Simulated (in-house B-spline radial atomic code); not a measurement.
Whole-atom quantities along the 98-electron series, configuration [Rn] 5f12. Breit and QED terms are first order and not part of the total energy; the density at the nucleus is averaged over the nuclear charge. Computed with an all-electron radial atomic-structure program (B-spline basis): Dirac-Hartree-Fock, average of the configuration, finite nuclei.

| ion | Z | E/Z² (Eh) | Σ<r²> (bohr²) | n(0)/Z³ (bohr⁻³) | Lamb diamagnetic shielding (ppm) | repulsion over attraction | Breit energy (eV) | self-energy (eV) | vacuum polarisation (eV) | Dirac less non-relativistic energy (Eh) |
| --- | --- | --- | --- | --- | --- | --- | --- | --- | --- | --- |
| Fm2+ | 100 | -3.4863 | 52.09 | 10.457 | 16329.1 | 0.13338 | 1353.58 | 1339.4 | -360.97 | -3580.83 |
| Md3+ | 101 | -3.5086 | 47.26 | 11.039 | 16644.3 | 0.13224 | 1405.2 | 1402.96 | -384.81 | -3762.26 |
| No4+ | 102 | -3.5311 | 43.426 | 11.661 | 16965.4 | 0.13105 | 1458.51 | 1469.57 | -410.31 | -3951.94 |
| Lr5+ | 103 | -3.5537 | 40.236 | 12.263 | 17292.2 | 0.12981 | 1513.52 | 1539.39 | -437.32 | -4149.74 |
| Rf6+ | 104 | -3.5766 | 37.509 | 12.97 | 17626.6 | 0.12854 | 1570.4 | 1612.76 | -466.51 | -4357.02 |
| Db7+ | 105 | -3.5997 | 35.134 | 13.727 | 17968.5 | 0.12723 | 1629.17 | 1689.95 | -497.77 | -4573.72 |
| Sg8+ | 106 | -3.623 | 33.039 | 14.538 | 18318.2 | 0.1259 | 1689.91 | 1771.26 | -531.29 | -4800.3 |
| Bh9+ | 107 | -3.6466 | 31.169 | 15.408 | 18676.3 | 0.12454 | 1752.68 | 1857.04 | -567.24 | -5037.2 |
| Hs10+ | 108 | -3.6704 | 29.488 | 16.372 | 19043.8 | 0.12316 | 1817.6 | 1946.48 | -605.98 | -5285.21 |

Task: With what power of Z does the column «Σ<r²> (bohr²)» change over this range?

Result: A fit of the logarithm of its size against log Z from Z = 100 to 108 has slope -7.30. Unscreened non-relativistic hydrogenic orbitals would give -2.

Timing: 18 timed runs behind this took 0.09 to 2.3 s of wall time each (median 0.83 s), on one thread (processor not recorded).
